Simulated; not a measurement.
Consider the redistribution: `[OH][GeH]([SH])[SeH]` + `B[SiH2]C` → `[OH][GeH2][SeH]` + `B[SiH](C)S`.

Gas-phase electronic energies from the program, PBE0-D4/def2-TZVP geometries. CCSD(T)/CBS is the MP2 limit (def2-TZVPP, def2-QZVPP) plus CCSD(T) − MP2 in def2-TZVPP, frozen cores. Functionals use def2-TZVPP. B3LYP here is the variant with VWN-RPA as its local correlation; programs differ in this. HSE06 is defined as in plane-wave codes. For Ge, Se outer-core shells are correlated without core-valence functions, which leaves a few kJ/mol of doubt a bond. Scalar relativity is left out up to krypton. One conformer a species, not always the lowest.

```
             level  ΔE (kJ/mol)  difference from CCSD(T)/CBS
            B97M-V         -9.1                         -1.5
          B3LYP-D4         -5.1                          2.5
        r2SCANh-D4         -7.2                          0.4
          HSE06-D4         -7.2                          0.4
            B2PLYP         -5.7                          1.9
            revPBE         -5.7                          1.9
              BLYP         -3.7                          3.9
            r2SCAN         -6.6                          1.0
           r2SCAN0         -8.0                         -0.4
             HSE06         -7.5                          0.1
             BHLYP         -7.5                          0.1
RPA@PBE/def2-TZVPP         -4.0                          3.6
  CCSD(T)/def2-SVP         -1.9                          5.7
     HF/def2-TZVPP         -8.4                         -0.8
   CCSD/def2-TZVPP         -6.2                          1.4
    MP2/def2-QZVPP         -7.3                          0.3
       CCSD(T)/CBS         -7.6                            0
```

Largest T1 diagnostic among the species: 0.011.

At CCSD(T), def2-SVP lies +5.7 kJ/mol from the extrapolated value and def2-TZVPP +2.4 kJ/mol. Leaving LDA and LC-ωPBE aside and taking each functional with its dispersion term where it has one, the values, not all of them listed here, spread over 6.0 kJ/mol, from B97M-V to BLYP-D4.

CCSD(T)/CBS has its own doubt, a few kJ/mol and more with outer-core shells, so smaller differences from it don't rank the levels.

Wall times of runs on species here (7 to 11 atoms): BLYP-D4/def2-TZVPP single point (4 runs), 1.8 to 5.5 s each; PBE0-D4/def2-TZVPP single point (4 runs), 2.1 to 8.5 s each; r2SCANh-D4/def2-TZVPP single point (4 runs), 3.4 to 14 s each; B97M-V/def2-TZVPP single point (4 runs), 8 to 23 s each; PBE0-D4/def2-TZVP relaxation (4 runs), 13 s to 1.8 min each; CCSD(T)/def2-TZVPP single point (4 runs), 36 s to 13 min each. They ran on 2 to 4 threads of various Arm Neoverse processors (where recorded). Some hosts were shared, so the times are rough. The program was a development build.
